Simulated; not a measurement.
Reactions of `[SiH3]C[AsH][SiH3]`.

Program: an electronic-structure code. Geometries: PBE0-D4/def2-TZVP. ΔE: electronic, gas phase. CCSD(T)/CBS is the MP2 limit (def2-TZVPP, def2-QZVPP) plus CCSD(T) − MP2 in def2-TZVPP, frozen cores. This one scheme is used for every species. Double bonds are as drawn, so ΔE can hold a change between cis and trans. DFT in def2-TZVPP. Elements past krypton have def2 core potentials. For As, Br, In, Sn outer-core shells are correlated without core-valence functions, which leaves a few kJ/mol of doubt a bond. Scalar relativity is left out up to krypton. One conformer a species, not always the lowest.

```json
{"reaction": "`[SiH3]C[AsH][SiH3]` → `C[SiH]([SiH3])[AsH2]`", "PBE-D4 (kJ/mol)": "-53", "HF/CBS(def2) (kJ/mol)": "-32", "ωB97X-V (kJ/mol)": "-42", "r2SCAN-D4 (kJ/mol)": "-49"}
{"reaction": "`[SiH3]C[AsH][SiH3]` + `C#CN` → `C#CN[AsH][SiH3]` + `C[SiH3]`", "PBE-D4 (kJ/mol)": "5", "HF/CBS(def2) (kJ/mol)": "0", "ωB97X-V (kJ/mol)": "5", "r2SCAN-D4 (kJ/mol)": "5"}
{"reaction": "`[SiH3]C[AsH][SiH3]` + `CCOBF` → `FBOC[SiH3]` + `CC[AsH][SiH3]`", "PBE-D4 (kJ/mol)": "31", "HF/CBS(def2) (kJ/mol)": "36", "ωB97X-V (kJ/mol)": "33", "r2SCAN-D4 (kJ/mol)": "34"}
{"reaction": "`[SiH3]C[AsH][SiH3]` → `C[SiH2][SiH2][AsH2]`", "PBE-D4 (kJ/mol)": "-51", "HF/CBS(def2) (kJ/mol)": "-31", "ωB97X-V (kJ/mol)": "-40", "r2SCAN-D4 (kJ/mol)": "-47"}
{"reaction": "`[SiH3]C[AsH][SiH3]` + NH₃ → `N[AsH][SiH3]` + `C[SiH3]`", "PBE-D4 (kJ/mol)": "14", "HF/CBS(def2) (kJ/mol)": "-1", "ωB97X-V (kJ/mol)": "9", "r2SCAN-D4 (kJ/mol)": "12"}
{"reaction": "`[SiH3]C[AsH][SiH3]` → `[SiH3]C[AsH2]` + `[SiH2]`", "PBE-D4 (kJ/mol)": "271", "HF/CBS(def2) (kJ/mol)": "237", "ωB97X-V (kJ/mol)": "270", "r2SCAN-D4 (kJ/mol)": "283"}
{"reaction": "`[SiH3]C[AsH][SiH3]` + `CO[SiH2][SiH3]` → `C[AsH]C[SiH3]` + `[SiH3]O[SiH2][SiH3]`", "PBE-D4 (kJ/mol)": "-122", "HF/CBS(def2) (kJ/mol)": "-158", "ωB97X-V (kJ/mol)": "-139", "r2SCAN-D4 (kJ/mol)": "-138"}
{"reaction": "`[SiH3]C[AsH][SiH3]` + `[OH][In]([SH])[Br]` → `[SiH3][O][In]([SH])[Br]` + `[SiH3]C[AsH2]`", "PBE-D4 (kJ/mol)": "-52", "HF/CBS(def2) (kJ/mol)": "-104", "ωB97X-V (kJ/mol)": "-75", "r2SCAN-D4 (kJ/mol)": "-69"}
{"reaction": "`[SiH3]C[AsH][SiH3]` + `C/N=C\\N` → `C/N=C/N[SiH3]` + `C[AsH][SiH3]`", "PBE-D4 (kJ/mol)": "-57", "HF/CBS(def2) (kJ/mol)": "-77", "ωB97X-V (kJ/mol)": "-64", "r2SCAN-D4 (kJ/mol)": "-62"}
{"reaction": "`[SiH3]C[AsH][SiH3]` + `[OH][SnH2][Cl]` → `[SiH3][O][SnH2][Cl]` + `[SiH3]C[AsH2]`", "PBE-D4 (kJ/mol)": "-55", "HF/CBS(def2) (kJ/mol)": "-105", "ωB97X-V (kJ/mol)": "-77", "r2SCAN-D4 (kJ/mol)": "-71"}
```

Question: Give the CCSD(T)/CBS values in the same order. (An estimate is asked.)

Answer: Computed: -39, 11, 34, -37, 19, 263, -146, -75, -62, -77 kJ/mol.

Largest T1 diagnostic: 0.014, for `[SiH2]`.

Wall times of runs on species here (3 to 13 atoms): PBE-D4/def2-TZVPP single point (23 runs), 0.3 to 5.5 s each on 2 to 4 threads; r2SCAN-D4/def2-TZVPP single point (23 runs), 0.55 to 10 s each on 2 to 4 threads; wB97X-V/def2-TZVPP single point (23 runs), 0.7 to 18 s each on 2 to 4 threads; PBE0-D4/def2-TZVP relaxation (23 runs), 1.3 s to 3.1 min each on 2 to 4 threads, plus one NVIDIA H100 GPU for 2 of the runs; MP2/def2-QZVPP single point (18 runs), 10 to 48 s each on 2 to 4 threads, plus one NVIDIA H100 GPU for one of the runs; PBE0-D4/def2-TZVP vibrational analysis (16 runs), 0.9 s to 5.2 min each on 2 to 4 threads. They ran on various AMD EPYC, Arm Neoverse and Intel Xeon processors (where recorded). Some hosts and some GPUs were shared, and the program was a development build.
